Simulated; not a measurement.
Reactions of `C1CC2CCC1C2`.

Program: an electronic-structure code. Geometries: PBE0-D4/def2-TZVP. ΔE: electronic, gas phase. CBS: MP2 limit from def2 TZ/QZ plus the TZ coupled-cluster correction, frozen cores. This one scheme is used for every species, atoms too. For atomizations the MP2-based limit and the directly extrapolated one differ by several kJ/mol either way, and by 10 to 25 for some Ge, Se and Sn compounds, so smaller differences from it don't rank the levels. Open shells (•) are unrestricted, without spin–orbit coupling. Spin–orbit coupling would lower the free atoms: a little for C. Each species was taken in one conformer, which may not be the lowest.

| reaction | MP2/CBS(def2) (kJ/mol) | CCSD/CBS(def2) (kJ/mol) |
| --- | --- | --- |
| `C1C[C@H]2CC[C@@H]1C2` → `CCC1C=CCC1` | 58 | 46 |
| `C1C[C@H]2CC[C@@H]1C2` → `CC#CCCCC` | 159 | 148 |
| `C1C[C@H]2CC[C@@H]1C2` → `C[C@@]12CCC[C@@H]1C2` | 62 | 62 |
| `C1C[C@H]2CC[C@@H]1C2` → `CC1=C(C)CCC1` | 34 | 26 |
| `C1C[C@H]2CC[C@@H]1C2` → 7 C• + 12 H• | 8155 | 7931 |

(1) Give the CCSD(T)/CBS values in the same order. (Best estimate.)

Largest T1 diagnostic: 0.010, for `CC#CCCCC`.

Results:

(1) The program gave: 47, 151, 63, 26, 8036 kJ/mol.

Wall times of runs on species here (19 atoms): PBE0-D4/def2-TZVP relaxation (5 runs), 12 to 38 s each. They ran on one NVIDIA H100 GPU, with 2 threads of AMD EPYC 7R13. The hosts and some GPUs were shared with other jobs. The program was a development build.
